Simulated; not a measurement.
# One elementary step

Start structure (SnH$_{5}$O, doublet), relaxed at PBE0-D4/def2-TZVP:

```csv
atom,x (Å),y (Å),z (Å)
H1,-1.0445,0.6942,-1.8174
Sn2,1.1400,-0.3182,1.2224
O3,-0.4754,0.6477,0.6135
H4,0.6563,-1.9549,1.5293
H5,-1.1914,0.6492,-2.5502
H6,2.1622,-0.2001,-0.1578
H7,-1.2472,0.4821,1.1603
```

The step: SnH₃O ([OH][SnH2]) + H₂ → SnH₃ + H₂O; bonds formed: H1–O3, Sn2–H5; bonds broken: H1–H5, Sn2–O3. Basis: def2-TZVPP and def2-QZVPP; cores frozen in the correlated methods; orbitals are unrestricted. Filled d shells of the heavier atoms are correlated. Core potentials replace the inner electrons of the atoms past krypton. The def2 sets are not built for correlating such inner shells, so the correlated values are less sure here. Extrapolation: Hartree–Fock as exp(−7.88 √X), correlation as X^−2.97. Energies below are by CCSD(T) at an estimated basis limit (MP2 extrapolated from triple and quadruple zeta, plus CCSD(T) − MP2 in triple zeta).

Question: What are the electronic barrier and the energy of the step, from the start structure to the end structure? (To be estimated.)

Answer: Computed: Barrier 1.357 eV; step energy -0.035 eV (downhill); reverse barrier, their difference, 1.393 eV. Barrier and step energy count from the start structure, the reverse barrier from the end structure.

The saddle point: One imaginary mode of 1305i cm⁻¹.
```
  pair  start (Å)  saddle (Å)  end (Å)
 H1–O3       2.50        1.26     0.96
Sn2–H5       4.54        2.16     1.72
 H1–H5       0.75        1.00     2.82
Sn2–O3       1.98        2.15     3.04
```

Zero-point energy (harmonic, PBE0-D4): ZPE is 1.009 eV at the start and 1.024 eV at the saddle, so the barrier goes from 1.357 to 1.373 eV.

No T1 diagnostic of these runs exceeds 0.018. ⟨S²⟩ of the unrestricted Hartree–Fock references: 0.75 to 0.76 (a pure state has 0.75).

Labels in which every atom is bracketed show which atoms are joined, not bond orders.

For scale, one of the runs: CCSD(T)/def2-TZVPP, 151 basis functions, launched by `dft run in.yaml --threads 4 --pin off --events-out ev --progress --plain --max-ram 9574MiB`. The run took 49 s on 4 CPU threads of an Arm Neoverse V2 (shared host), with 2.8 GiB of host memory at its peak.
